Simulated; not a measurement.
One composition, many first guesses: [AlH2]+, drawn as [AlH2+]. Multiplicity 1 throughout.

Atoms are numbered as in this geometry, which each start damages in one way:

```xyz
3

Al     0.0001     0.0006     0.0001
H      0.2774    -1.4976     0.0932
H     -0.2775     1.4970    -0.0933
```
Charge +1, spin multiplicity 1.

Calculation: Hartree-Fock/cc-pVTZ, restricted as run.

```tsv
	start	first stationary point	final structure	point group	ΔE (kcal/mol)
A	every atom displaced at random, sigma 0.10 A	minimum	same bonds	D∞h	0.0
B	bond Al1-H2 stretched by 0.9 A	minimum	same bonds	D∞h	0.0
C	bond Al1-H3 stretched by 0.5 A	minimum	same bonds	D∞h	0.0
D	every atom displaced at random, sigma 0.40 A	minimum	same bonds	D∞h	0.0
E	all coordinates scaled by 0.88	minimum	same bonds	D∞h	0.0
F	all coordinates scaled by 1.25	minimum	same bonds	D∞h	0.0
G	every atom displaced at random, sigma 0.20 A	minimum	same bonds	D∞h	0.0
```

ΔE is the electronic energy of the final structure above the lowest one found. Bonds are judged by distance (1.2 times the sum of covalent radii, 1.32 for bridging hydrogen, 1.5 where pieces are held stiffly; atoms across a flat four-ring of two O, N, S or halogen bridges, and doubly bridged s-block atoms, are not joined). An optimiser finds the nearest stationary point, so a lower structure may exist.
